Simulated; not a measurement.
Which is lower?

The two ends of one reaction step of CH4BClO, singlet (PBE0-D4/def2-TZVP).

A:

```
8
angstrom
B 0.4289 -0.1939 1.1854
H 1.5211 0.2020 0.9037
O -0.5687 -0.2478 0.3014
C -0.3973 0.1645 -1.0422
H 0.6219 0.5133 -1.2265
Cl 0.1144 -0.7286 2.8276
H -1.1023 0.9701 -1.2525
H -0.6181 -0.6797 -1.6970
```

B:

B1  (-0.910, 0.255, 0.936)
H2  (2.180, -0.764, -0.328)
O3  (-0.365, -0.822, 0.388)
C4  (-0.805, 0.274, -0.562)
H5  (2.780, -0.461, -0.655)
Cl6  (-1.294, 0.828, 2.507)
H7  (-1.620, -0.041, -1.206)
H8  (0.034, 0.731, -1.079)
(Å)

Program: an electronic-structure code. Basis: def2-TZVPP. Cores are frozen in the correlated methods. B3LYP uses VWN-RPA correlation.

Problem. Which structure is lower at CCSD(T), and by how much? (An estimate is asked for; the value comes from the calculation.)

Solution. Computed: A, by 194.3 kJ/mol (electronic energy, against the other). By their contacts, A is CH₄BClO ([CH3][O][BH][Cl]) and B is a complex of CH₂BClO ([Cl][B]1[CH2][O]1) + H₂.

All methods give the same order:

```csv
method,E(B) − E(A) (kJ/mol)
SPW92,202.8
PBE-D4,179.5
BLYP-D4,180.6
r2SCAN-D4,189.4
B97M-V,186.5
PBE0-D4,196.1
B3LYP-D4,195.3
r2SCAN0-D4,201.6
BHLYP-D4,215.3
CAM-B3LYP-D4,204.0
wB97X-V,197.4
wB97M-V,193.9
B2PLYP,194.5
PBE-QIDH,202.4
RPA on PBE,187.4
HF,228.1
MP2,189.3
CCSD,201.4
CCSD(T),194.3
```

No T1 diagnostic of these runs exceeds 0.014.

Labels in which every atom is bracketed show which atoms are joined, not bond orders.

For scale, one of the runs: CCSD(T)/def2-TZVPP, 191 basis functions, launched by `dft run in.yaml --threads 2 --pin off --events-out ev --progress --plain --max-ram 4352MiB`. Time: 46 s of wall clock on 2 CPU threads of an Arm Neoverse V2; the host was shared. Peak host memory: 2.1 GiB.
